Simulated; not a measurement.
Results of a calculation; reference values are marked as such.
Species: Ac IV. Configuration: [Hg] 6p4 6d2 (not the ground configuration). Code: a radial shooting solver on a logarithmic mesh with Libxc functionals. Model: scalar-relativistic Kohn-Sham, AM05, spin-polarised, spherical densities, point nucleus; open shells are filled with parallel spins first (spin-orbit coupling, left out, can overturn this in heavy ions).

Normalised radial functions P(r) = r R(r), r in bohr:

r,6p up
0.001033,0.0020
0.0014,0.0032
0.001898,0.0052
0.002572,0.0085
0.003485,0.0137
0.004724,0.0219
0.006453,0.0348
0.008746,0.0534
0.01185,0.0789
0.01606,0.1103
0.02177,0.1417
0.0295,0.1589
0.03999,0.1385
0.05419,0.0573
0.07345,-0.0794
0.09954,-0.2025
0.1349,-0.1868
0.1828,0.0290
0.2478,0.2778
0.3358,0.2385
0.4551,-0.1499
0.6168,-0.4622
0.8427,-0.2274
1.142,0.4010
1.548,0.8410
2.098,0.7721
2.843,0.4051
3.853,0.1176
5.222,0.0167
7.077,0.0009

6p up: eigenvalue -45.666 eV, 4 radial nodes at r = 0.0622, 0.177, 0.411, 0.948 bohr, <r> = 1.89 bohr, 90 % of the charge inside 2.68 bohr.

Timing: the run behind this needed 0.68 s on one thread (processor not recorded).
